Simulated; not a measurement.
Cr4+, 20 electrons, occupied as [Ar] 3d2 (the NIST ground configuration).

All-electron calculation, Dirac Kohn-Sham, BLYP, spin-unpolarised, spherical densities, finite nucleus; open shells are shared between the two j in proportion to 2j + 1; Fermi nuclear charge, rms radius 3.6452 fm. Program: a radial shooting solver on a logarithmic mesh with Libxc functionals.

Energy parts (eV):
| part | energy |
|---|---|
| total | -28492.577 |
| kinetic | 28832.577 |
| electron-nucleus | -66818.553 |
| Hartree | 10777.638 |
| exchange-correlation | -1284.240 |

Orbitals (lengths in bohr, moments of r in powers of bohr):
[
 {"orbital": "1s1/2", "occ.": "2", "eigenvalue (eV)": "-5943.261", "<r>": "0.06355", "<r^2>": "0.005432", "small-component weight": "7.42e-03"},
 {"orbital": "2s1/2", "occ.": "2", "eigenvalue (eV)": "-730.1010", "<r>": "0.2930", "<r^2>": "0.1015", "small-component weight": "1.33e-03"},
 {"orbital": "2p1/2", "occ.": "2", "eigenvalue (eV)": "-629.5038", "<r>": "0.2579", "<r^2>": "0.08200", "small-component weight": "1.31e-03"},
 {"orbital": "2p3/2", "occ.": "4", "eigenvalue (eV)": "-620.8552", "<r>": "0.2608", "<r^2>": "0.08369", "small-component weight": "1.29e-03"},
 {"orbital": "3s1/2", "occ.": "2", "eigenvalue (eV)": "-132.5148", "<r>": "0.8754", "<r^2>": "0.8804", "small-component weight": "2.98e-04"},
 {"orbital": "3p1/2", "occ.": "2", "eigenvalue (eV)": "-104.0478", "<r>": "0.9123", "<r^2>": "0.9726", "small-component weight": "2.67e-04"},
 {"orbital": "3p3/2", "occ.": "4", "eigenvalue (eV)": "-102.9206", "<r>": "0.9197", "<r^2>": "0.9882", "small-component weight": "2.63e-04"},
 {"orbital": "3d3/2", "occ.": "0.8", "eigenvalue (eV)": "-58.0383", "<r>": "1.023", "<r^2>": "1.283", "small-component weight": "1.89e-04"},
 {"orbital": "3d5/2", "occ.": "1.2", "eigenvalue (eV)": "-57.9114", "<r>": "1.025", "<r^2>": "1.289", "small-component weight": "1.88e-04"}
]

The highest occupied level is 3d5/2 at -57.911 eV. The density falls to 0.001 e/bohr^3 at r = 2.55 bohr. Summed over all electrons, <r^2> = 10.94 bohr^2, which gives a Langevin (diamagnetic) susceptibility term of -8.67 x 10^-6 cm^3/mol. The electron density at the nucleus is 1.144e+04 e/bohr^3. For comparison, the ionisation energy in NIST's Atomic Spectra Database is 69.46 eV (semi-empirical). In exact Kohn-Sham theory the highest level is minus the ionisation energy, but local and semilocal functionals leave it too shallow, through self-interaction and a potential that decays too fast; potentials with the right tail come closer.

Beside tabulated values, note that spin-unpolarised runs miss the spin-polarisation part of the exchange energy of open shells.

Run time: the calculation behind this took 0.11 s of wall time on one thread (processor not recorded).
